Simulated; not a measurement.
Ionisation ladder of neodymium, from Nd I to Nd XXII. Each ion is in the ground configuration listed by NIST, and IE = E(next ion) - E(this ion). All-electron calculation, Dirac Kohn-Sham, PBE, spin-unpolarised, spherical densities, point nucleus; open shells are shared between the two j in proportion to 2j + 1. Program: a radial shooting solver on a logarithmic mesh with Libxc functionals.

species           configuration  E (hartree)  IE, Delta-SCF (eV)  -e(HOMO) (eV)   HOMO  <r> HOMO (bohr)  IE, NIST (eV)       kind  error (eV)
Nd I               [Xe] 4f4 6s2   -9629.8752               5.800          1.577  4f7/2             1.14          5.525       exp.      +0.275
Nd II              [Xe] 4f4 6s1   -9629.6620              10.785          7.466  4f7/2             1.12          10.78  semi-emp.      +0.002
Nd III                 [Xe] 4f4   -9629.2657              22.390         14.386  4f7/2             1.09          22.09  semi-emp.      +0.300
Nd IV                  [Xe] 4f3   -9628.4428              40.039         30.558  4f7/2            0.977          40.60  semi-emp.      -0.561
Nd V                   [Xe] 4f2   -9626.9714              69.456         49.505  4f7/2            0.904              -                      -
Nd VI     [Kr] 4d10 4f2 5s2 5p5   -9624.4190              83.399         64.993  4f7/2            0.884             84     theory      -0.601
Nd VII    [Kr] 4d10 4f2 5s2 5p4   -9621.3541              97.795         81.185  4f7/2            0.867             99     theory      -1.205
Nd VIII   [Kr] 4d10 4f2 5s2 5p3   -9617.7602              112.60         98.036  4f7/2            0.850            114     theory        -1.4
Nd IX     [Kr] 4d10 4f2 5s2 5p2   -9613.6224              127.76         115.51  4f7/2            0.835            136     theory        -8.2
Nd X      [Kr] 4d10 4f2 5s2 5p1   -9608.9273              143.26         133.56  4f7/2            0.820            152     theory        -8.7
Nd XI         [Kr] 4d10 4f2 5s2   -9603.6627              165.67         152.18  4f7/2            0.806            168     theory        -2.3
Nd XII        [Kr] 4d10 4f1 5s2   -9597.5744              193.19         178.89  4f7/2            0.773            195     theory        -1.8
Nd XIII           [Kr] 4d10 5s2   -9590.4749              225.96         216.82  5s1/2             1.22            221     theory        +5.0
Nd XIV            [Kr] 4d10 5s1   -9582.1711              244.48         235.16  5s1/2             1.21          243.0  semi-emp.        +1.5
Nd XV                 [Kr] 4d10   -9573.1866              391.52         373.43  4d5/2            0.668            389     theory        +2.5
Nd XVI                 [Kr] 4d9   -9558.7984              424.56         406.06  4d5/2            0.659            420     theory        +4.6
Nd XVII                [Kr] 4d8   -9543.1961              458.30         439.39  4d5/2            0.650            453     theory        +5.3
Nd XVIII               [Kr] 4d7   -9526.3540              492.71         473.40  4d5/2            0.641            489     theory        +3.7
Nd XIX                 [Kr] 4d6   -9508.2474              527.78         508.09  4d5/2            0.633            522     theory        +5.8
Nd XX                  [Kr] 4d5   -9488.8519              563.50         543.42  4d5/2            0.625            562     theory        +1.5
Nd XXI                 [Kr] 4d4   -9468.1437              599.85         579.39  4d5/2            0.617            602     theory        -2.2
Nd XXII                [Kr] 4d3   -9446.0997              636.82         615.99  4d5/2            0.609            638     theory        -1.2

Reference values: NIST Atomic Spectra Database (exp. = measured, semi-emp. = semi-empirical, theory = theoretical value adopted there). Errors are taken from the NIST values before rounding. The ionisation energy per charge of the ion left behind rises most, in proportion, at Nd XV ([Kr] 4d10), from 17.463 to 26.101 eV. Against the entries that are not theoretical the mean signed error is +1.1 % and the largest +5.0 %. Spin polarisation and multiplet splitting are left out, so open shells lie too high by an amount that depends on their filling. Sharing an open shell by 2j + 1 raises it above the true ground level by a part of the spin-orbit splitting, which enters the differences from NIST.

Beside tabulated values, note that spin-unpolarised runs miss the spin-polarisation part of the exchange energy of open shells. No tabulated value is given for the 4+ ions of Nd, Pm and Eu to Yb, where it belongs to another shell than the one emptied here.

Timing: 23 timed runs behind this took 0.1 to 0.19 s of wall time each (median 0.13 s), on one thread (processor not recorded).
